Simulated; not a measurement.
Harmonic frequencies (cm⁻¹) at PBE0-D4/def2-TZVP from the program: 47, 103, 489, 632, 637, 660, 683, 836, 1458, 2080, 2130, 2374.

(1) Which molecule is it?
A. `[O][Si](Cl)(Cl)Cl`•
B. `O=C=[N][GeH2]`•
C. `N[Si](F)Cl`•
D. `C#C[Si](Cl)Cl`•

Results:

(1) B.

Wall times of runs on species here: PBE0-D4/def2-TZVP vibrational analysis (4 runs), 65 s to 2.7 min each. They ran on 2 to 4 threads of various Arm Neoverse and Intel Xeon processors (where recorded). Some shared hosts; development build.
